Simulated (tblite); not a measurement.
A tight-binding relaxation on `[Cl][Ge@@H]([GeH3])[c]1ccccn1`.

Computed with GFN2-xTB geometry optimisation, gas phase (tblite 0.8.0). Start geometry: from a force field or distance geometry. The input is one job of a driver script: a line of settings, then coordinates in Å.

Command:
```bash
OMP_NUM_THREADS=1 python probes_run.py task.json out
```

Input:
```
{"job": {"kind": "relax", "xc": "GFN2-xTB", "basis": "xTB"}, "charge": 0, "multiplicity": 1}
Cl    -1.656800    -2.482700    -1.710200
Ge    -1.537800    -0.415200    -1.053400
Ge    -3.107600    -0.111500     0.738000
C      0.258200    -0.110100    -0.456100
C      0.746000     1.141600    -0.272900
C      2.044800     1.286300     0.150100
C      2.863100     0.194000     0.414400
C      2.341900    -1.049600     0.242500
N      1.055100    -1.191500    -0.188000
H     -1.948800     0.427600    -2.253500
H     -2.432300     0.025100     2.112500
H     -3.986400    -1.417000     0.771100
H     -4.089800     1.065400     0.466400
H      0.173500     2.042400    -0.471200
H      2.504800     2.266000     0.310900
H      3.881000     0.302200     0.770000
H      2.884000    -1.961100     0.419500
```

Output:
```
step      E/eV     max force
  0    -710.98623    3.023
  1    -711.20586    1.065
  2    -711.28086    0.649
  3    -711.33337    0.390
  4    -711.34939    0.349
  5    -711.37481    0.285
  6    -711.38128    0.220
  7    -711.38773    0.192
  8    -711.39190    0.198
  9    -711.39563    0.164
... (160 lines left out)
170    -711.58896    0.062
171    -711.58943    0.059
172    -711.58987    0.048
173    -711.59028    0.047
174    -711.59053    0.037
175    -711.59066    0.027
176    -711.59075    0.020
177    -711.59081    0.017
178    -711.59086    0.013
179    -711.59088    0.008
```

«max force» is the largest atomic force in eV/Å.

Q: From which step on does the largest force stay under 0.1 eV/Å, and how much energy is left to gain from there?

A: From step 165 (0.085 eV/Å), 5.9 meV above the end.

Summary of the converged run: energy lowered by 13.9 kcal/mol over 179 steps; largest atomic force 0.008 eV/Å at the end.

Q: Give the final coordinates.

A: 1.525 Å rms from the input after alignment:
```
atom  x, y, z in Å
Cl1   -1.9882   -0.4030   -2.9557
Ge2   -1.8252    0.4396   -1.0171
Ge3   -2.5740   -0.9216    0.8135
C4     0.0837    0.4078   -0.4897
C5     1.1968    0.9995   -1.0657
C6     2.4400    0.7918   -0.4906
C7     2.5253   -0.0033    0.6417
C8     1.3598   -0.5564    1.1494
N9     0.1759   -0.3554    0.5990
H10   -2.3140    1.8883   -1.2103
H11   -2.2890   -0.3023    2.1426
H12   -1.9815   -2.2929    0.7828
H13   -4.0693   -1.1478    0.8096
H14    1.0790    1.6061   -1.9525
H15    3.3264    1.2408   -0.9163
H16    3.4742   -0.1937    1.1189
H17    1.3728   -1.1852    2.0304
```

On an AMD EPYC 9R45 with one thread, no GPU, shared host with 96 logical CPUs at a one-minute load of 57, this took 1.8 s wall.
Labels such as C1 count atoms from 1, the log's own numbers from 0.
